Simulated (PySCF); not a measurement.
Compound: In(CN)3, C₃InN₃.
Structure used (PBE0-D3(BJ)/def2-SVP), in Å, numbered top down from 1:
```
atom  x, y, z in Å
In1   -0.004    0.002    0.003
C2     2.091    0.017   -0.001
N3     3.251    0.020   -0.001
C4    -1.063    1.810   -0.011
N5    -1.647    2.813   -0.016
C6    -1.032   -1.824    0.010
N7    -1.595   -2.838    0.017
```

Computed at PBE0/pcSseg-1 (def2-TZVP on In) (PySCF, non-relativistic but for the core potentials past Kr), with Q(14N) = 0.02044 b: N3, 14N (I = 1): χzz = -5.563 MHz, η = 0.112.

Q: Find the zero-field quadrupole resonance frequencies of 14N at N3.

A: From ν± = (3/4)|χ|(1 ± η/3) and ν0 = |χ|η/2: ν+ 4.327 MHz, ν− 4.017 MHz, ν0 0.310 MHz (nitrogen bonded to C).

In a crystal, neighbours and librations shift these lines. Isolated species at its PBE0-D3(BJ)/def2-SVP geometry, gas phase. Atoms past krypton carry effective core potentials; spin–orbit coupling is left out. The basis is small and wasn't made for field gradients, so the couplings can be 20 % off.

Cost: the PBE0/pcSseg-1 In:def2-TZVP NMR shielding run behind this (7 atoms in its input) took 13 s on one thread (processor not recorded).
